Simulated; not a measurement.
C3H7BO (`BC1(O)CC1`), relaxed with RKS PBE0-D4/def2-TZVP in the Gaussian-basis code of the program from a PBE-D4/def2-SVP geometry. The force threshold is 0.005 eV/Å; the program also tests the step.

The species carries charge 0 and has multiplicity 1.

Start:

```xyz
12

B     1.283    0.142    0.235
C     0.091   -0.764   -0.075
O    -0.459   -1.617    0.819
C    -0.884   -0.109   -0.972
C    -0.414    0.921    0.072
H     1.782    0.025    1.347
H     1.918    0.665   -0.661
H     0.223   -1.777    1.503
H    -1.922   -0.478   -0.925
H    -0.534    0.116   -1.992
H    -0.046    1.877   -0.329
H    -1.037    0.998    0.977
```

Task: How much energy does the relaxation release, and in how many steps? (Estimate.)

Result: the program gave: 6.70 kJ/mol, in 13 steps, 1 of them rejected.

Task: Which bonds change most? (An estimate is asked.)

Result: the program gave: C2–C5 from 1.764 to 1.672 Å; B1–C2 from 1.529 to 1.501 Å; C4–C5 from 1.540 to 1.514 Å; B1–H6 from 1.225 to 1.202 Å.

Task: Give the relaxed structure. (An estimate is asked.)

Result: the program gave:
```xyz
12

B     1.340    0.101    0.205
C     0.087   -0.684   -0.054
O    -0.470   -1.551    0.839
C    -0.880   -0.104   -0.991
C    -0.475    0.885    0.083
H     1.848   -0.015    1.288
H     1.896    0.688   -0.673
H     0.179   -1.710    1.532
H    -1.882   -0.513   -0.949
H    -0.527    0.140   -1.986
H    -0.010    1.802   -0.252
H    -1.106    0.960    0.958
```

Wall-clock time of a run on this molecule (12 atoms): PBE0-D4/def2-TZVP relaxation, 40 s. It ran on 4 threads of Arm Neoverse V1. The host was shared, and the program was a development build.
